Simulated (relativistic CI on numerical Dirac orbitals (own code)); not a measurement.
# What each ingredient does to the levels of Cf³⁹⁺

Base calculation: Dirac-Coulomb-Breit CI, separate exchange-only KLI orbitals for each configuration, model QED, unscaled Slater integrals.

CI space (outside the closed core [Ar] 3d10): 4s2.4p6.4d10.4f13, 4s2.4p6.4d9.4f14, 4s2.4p6.4d10.4f12.5s, 4s2.4p6.4d10.4f11.5s2, 4s2.4p6.4d10.4f12.5p, 4s2.4p6.4d10.4f11.5s.5p, 4s2.4p5.4d10.4f14, 4s2.4p6.4d10.4f12.5d, 4s2.4p6.4d10.4f11.5p2, 4s2.4p6.4d10.4f11.5s.5d, 4s2.4p6.4d9.4f13.5s, 4s2.4p6.4d9.4f12.5s2, 4s.4p6.4d10.4f14, 4s2.4p6.4d10.4f11.5p.5d, 4s2.4p6.4d10.4f12.5f, 4s2.4p6.4d8.4f14.5s, 4s2.4p6.4d9.4f12.5s.5p, 4s2.4p6.4d9.4f13.5p, 4s2.4p6.4d10.4f12.6s, 4s2.4p6.4d10.4f11.5d2, 4s2.4p6.4d10.4f12.5g, 4s2.4p6.4d8.4f14.5p, 4s2.4p6.4d9.4f12.5p2, 4s2.4p6.4d10.4f12.6p, 4s2.4p6.4d8.4f13.5s2, 4s2.4p6.4d9.4f13.5d, 4s2.4p5.4d10.4f12.5s2, 4s2.4p6.4d10.4f12.6d, 4s2.4p6.4d8.4f14.5d, 4s2.4p5.4d10.4f13.5s, 4s2.4p5.4d9.4f14.5s, 4s2.4p6.4d10.4f12.7s, 4s2.4p6.4d9.4f13.6s. Levels of other configurations are missing.

The lowest level and the first level of each name with at least 55 % of one term (blank where a level has no safe partner in the second run):

```
                        Level  Base (eV)  Shift (eV)
    4s2.4p6.4d10.4f13 2F°_7/2      0.000       0.000
    4s2.4p6.4d10.4f13 2F°_5/2     17.182      -0.011
 4s2.4p6.4d10.4f12.5s 4H_13/2    249.934      +0.524
 4s2.4p6.4d10.4f12.5s 2H_11/2    251.679      +0.354
  4s2.4p6.4d10.4f12.5s 4F_9/2    251.938      +0.325
  4s2.4p6.4d10.4f12.5s 4H_9/2    267.158      +0.520
 4s2.4p6.4d10.4f12.5s 4H_11/2    267.210      +0.483
  4s2.4p6.4d10.4f12.5s 4F_7/2    268.870      +0.372
  4s2.4p6.4d10.4f12.5s 4F_5/2    270.062      +0.252
  4s2.4p6.4d10.4f12.5s 4P_5/2    275.436      -0.251
 4s2.4p6.4d10.4f12.5s 2I_13/2    277.280      -0.570
 4s2.4p6.4d10.4f12.5s 2I_11/2    277.379      -0.558
  4s2.4p6.4d10.4f12.5s 4P_3/2    279.204      -0.606
  4s2.4p6.4d10.4f12.5s 2P_1/2    280.479      -0.755
  4s2.4p6.4d10.4f12.5s 4H_7/2    284.958      +0.460
  4s2.4p6.4d10.4f12.5s 2S_1/2    304.987      -1.537
4s2.4p6.4d10.4f12.5p 4G°_11/2    332.261      +0.644
4s2.4p6.4d10.4f12.5p 2K°_13/2    359.435      -0.463
4s2.4p6.4d10.4f12.5p 2H°_11/2    360.043      -0.484
      4s2.4p6.4d9.4f14 2D_5/2    406.143      +0.217
4s2.4p6.4d10.4f12.5p 4I°_15/2    450.280      +0.582
4s2.4p6.4d10.4f12.5p 4H°_13/2    453.705      +0.246
```

At this charge energies of transitions that change n are usually good to better than 1 %, and those within a shell (Δn = 0) to a few per cent.

(1) One thing was changed in a second run, which moved the levels as shown. Which?
A. Breit term removed
B. valence Slater integrals scaled by 0.9
C. QED terms removed
D. configuration mixing switched off
E. only the first 3 configurations

Results:

(1) B. Valence Slater integrals scaled by 0.9. Scaling acts on the splittings between terms and on the mixing, and leaves the fine structure of pure LS terms nearly alone; in jj coupling it moves the levels of one term differently.

LS names give the leading component of a level, which can be under half, so a name can repeat, a term be missing and a line seem to break the LS rules.

Cost: two timed runs behind this needed 13 s of wall time each, on one thread (processor not recorded).
